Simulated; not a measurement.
Energy profile

The step: C₄H₁₀Zn ([CH3][CH2][Zn][CH2][CH3]) + ZnH₂S₂ ([SH][Zn][SH]) → C₂H₆S₂Zn₂ ([CH3][CH2][Zn][S][Zn][SH]) + C₂H₆ (CC); bonds formed: Zn1–S7, C2–H6; bonds broken: Zn1–C2, H6–S7 (atoms numbered as in the saddle structure below).

| atom | x (Å) | y (Å) | z (Å) |
| --- | --- | --- | --- |
| Zn1 | -0.3300 | 0.6575 | 0.6495 |
| C2 | -0.4480 | 1.9220 | -1.0500 |
| C3 | -0.6413 | 1.0807 | -2.3040 |
| C4 | -1.2036 | -0.4458 | 2.0096 |
| C5 | -0.2302 | -1.2579 | 2.8556 |
| H6 | 0.9028 | 1.4500 | -0.4332 |
| S7 | 2.1827 | 0.7884 | 0.2659 |
| Zn8 | 2.3552 | -0.8430 | -1.1196 |
| S9 | 2.5437 | -2.4581 | -2.5510 |
| H10 | 0.1777 | 2.7968 | -1.2578 |
| H11 | -1.3998 | 2.3519 | -0.7107 |
| H12 | 0.2920 | 0.5927 | -2.6101 |
| H13 | -1.3785 | 0.2863 | -2.1566 |
| H14 | -0.9755 | 1.6747 | -3.1599 |
| H15 | -1.8053 | 0.2154 | 2.6417 |
| H16 | -1.9178 | -1.1031 | 1.5025 |
| H17 | 0.4762 | -0.6167 | 3.3881 |
| H18 | -0.7512 | -1.8629 | 3.6062 |
| H19 | 0.3683 | -1.9421 | 2.2480 |
| H20 | 1.7828 | -3.2869 | -1.8146 |

Electronic energies by CCSD(T) at an estimated basis limit (MP2 extrapolated from triple and quadruple zeta, plus CCSD(T) − MP2 in triple zeta), on PBE0-D4/def2-TZVP structures; C$_{4}$H$_{12}$S$_{2}$Zn$_{2}$, closed shell; no counterpoise correction. Program: an electronic-structure code. Basis: def2-TZVPP and def2-QZVPP. Cores are frozen in the correlated methods. The 3s and 3p shells of Cu and Zn are frozen; filled d shells are correlated. Extrapolation: Hartree–Fock as exp(−7.88 √X), correlation as X^−2.97.

Problem. Give the profile in kJ/mol, counted from the separated reactants. (An estimate is asked for; the value comes from the calculation.)

Solution. By the calculation:
```tsv
point	kJ/mol
separated: C$_{4}$H$_{10}$Zn (linked as [CH3][CH2][Zn][CH2][CH3]; Zn1, C2, C3, C4, C5, H10, H11, H12, H13, H14, H15, H16, H17, H18, H19; singlet) + ZnH$_{2}$S$_{2}$ (linked as [SH][Zn][SH]; H6, S7, Zn8, S9, H20; singlet)	0.0
start structure	-30.2
saddle	49.4
end structure	-171.9
separated: C$_{2}$H$_{6}$S$_{2}$Zn$_{2}$ (linked as [CH3][CH2][Zn][S][Zn][SH]; Zn1, C4, C5, S7, Zn8, S9, H15, H16, H17, H18, H19, H20; singlet) + C$_{2}$H$_{6}$ (linked as [CH3][CH3]; C2, C3, H6, H10, H11, H12, H13, H14; singlet)	-157.3
```

The T1 diagnostic stays at or below 0.016.

Exchanges of this kind with a chalcogen hydride build sulfide and selenide films. Here a small cluster stands in for the surface site.

For scale, one of the runs: CCSD(T)/def2-TZVPP, 504 basis functions, launched by `dft run in.yaml --threads 4 --pin off --events-out ev --progress --plain --max-ram 66560MiB --backend cuda --devices 0, --max-vram 37GiB`. Time: 2.1 min of wall clock on 4 CPU threads of an AMD EPYC 7R13 and a share of one NVIDIA H100; the host was shared. Peak host memory: 2.5 GiB.
